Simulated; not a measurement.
Energy difference R1 → P1 + P2, each structure at its B3LYP-D3(BJ)/def2-TZVP stationary point, reached from a drawn start (curvature not checked).
R1, F6Re (SMILES [F][Re]([F])([F])([F])([F])[F]) (charge 0, multiplicity 2):
```xyz
7

Re     0.00001     0.00008     0.00019
F      1.84322    -0.03263    -0.02677
F     -1.84309     0.03277     0.02678
F     -0.02463     1.84351    -0.02828
F      0.02521    -1.84330     0.02762
F     -0.03186    -0.03036     1.84315
F      0.03093     0.02994    -1.84270
```
P1, F5Re (SMILES [F][Re]([F])([F])([F])[F]) (charge 0, multiplicity 3):
```xyz
6

Re     0.000     0.000     0.000
F      0.000     0.006     1.907
F      0.000    -0.006    -1.907
F      1.823    -0.014     0.000
F     -0.900     1.586    -0.005
F     -0.923    -1.572     0.005
```
P2: F atom, charge 0, multiplicity 2.

P less R. No zero-point or thermal terms; open shells are unrestricted; no spin–orbit coupling. The spin states of the d-block species are the ones drawn and need not be the lowest.

Frozen-core correlation throughout.

Programs: an electronic-structure code (Gaussian orbitals). Each number belongs to the level named beside it. Elements past Kr take the def2 small-core potentials, without spin–orbit coupling.

```csv
level,reaction energy (eV)
PBE/def2-TZVPP,4.675
BLYP/def2-TZVPP,4.446
B97M-V/def2-TZVPP,4.278
B3LYP/def2-TZVPP,3.928
PBE0/def2-TZVPP,3.869
B2PLYP/def2-TZVPP,3.998
MP2/def2-TZVPP,4.192
CCSD/def2-SVP,2.913
CCSD(T)/def2-SVP,(withheld)
```

Task: Fill in the missing entries.

Result: 
- CCSD(T)/def2-SVP, reaction energy (eV): 3.347

The program is a first-principles code.
